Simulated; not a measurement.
Exchange-correlation energy per electron (eV) across the periodic table, neutral atoms in their NIST ground configurations, period by period with the f blocks last; some elements are not shown. Calculated with a radial shooting solver on a logarithmic mesh with Libxc functionals: Dirac Kohn-Sham, PBE, spin-unpolarised, spherical densities, finite nucleus; open shells are shared between the two j in proportion to 2j + 1; Fermi nuclear charge, rms radius of each element as measured or else 0.836 A^(1/3) + 0.57 fm.

He -14.23
Li -16.21  Be -18.50  B -20.68  C -23.03  N -25.53  O -28.15  F -30.88  Ne -33.72
Mg -37.05  Al -38.58  Si -40.14  P -41.72  S -43.32  Cl -44.95  Ar -46.60
K -47.79  Ca -48.97  Sc -50.39  Ti -51.87  V -53.40  Cr -55.15  Mn -56.55  Fe -58.17  Co -59.82  Ni -61.49  Cu -63.42  Zn -64.92  Ga -66.31  Ge -67.67  As -69.01  Se -70.35  Br -71.68  Kr -73.01
Rb -74.13  Sr -75.24  Zr -77.61  Nb -78.90  Mo -80.14  Tc -81.29  Ru -82.65  Rh -83.93  Pd -85.33  Ag -86.52  Cd -87.69  In -88.81  Sn -89.92  Sb -91.02  Te -92.13  I -93.23  Xe -94.34
Cs -95.32  Ba -96.31  Lu -115.8  Hf -117.0  Ta -118.3  W -119.5  Re -120.8  Os -122.0  Ir -123.3  Pt -124.6  Au -125.9  Hg -127.1  Tl -128.3  Pb -129.5  Bi -130.7  Po -131.8  At -133.0  Rn -134.2
Fr -135.4  Ra -136.5  Lr -157.0  Rf -158.5  Db -159.9  Sg -161.4  Bh -162.9  Hs -164.5
La -97.33  Ce -98.54  Pr -99.92  Nd -101.2  Pm -102.4  Sm -103.7  Eu -105.0  Gd -106.2  Tb -107.7  Dy -109.0  Ho -110.4  Er -111.7  Tm -113.1  Yb -114.5
Ac -137.7  Th -138.9  Pa -140.2  U -141.5  Np -142.8  Pu -144.2  Am -145.6  Cm -146.9  Bk -148.3  Cf -149.7  Es -151.2  Fm -152.6  Md -154.1  No -155.6

Time and hardware: 105 timed runs behind this took 0.03 to 3.2 s of wall time each (median 0.14 s), on one thread (processor not recorded).
